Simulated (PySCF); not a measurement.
Isomers of C2H5NSi. Isolated molecules, 0 K electronic values unless said otherwise. One relaxed conformer stands for each flexible species; it need not be the lowest. Strings in code marks are SMILES.

Excitations are Tamm–Dancoff values on a coarser integration grid. The basis has no diffuse functions, so Rydberg states are missing or too high.

A: `C#CN[SiH3]`
B: `C[SiH]=C=N`
C: `N(C=C)=[SiH2]` (C–C–N–Si torsion 55°)
D: `C1=[SiH]CN1`

Q: Order them by brightest of the four lowest singlets (TDA) (lowest first) at the level PBE-D3(BJ)/def2-TZVP // B3LYP-D3(BJ)/def2-TZVP (PySCF).

A: D (4.16 eV), B (4.61 eV), C (4.95 eV), A (6.01 eV)
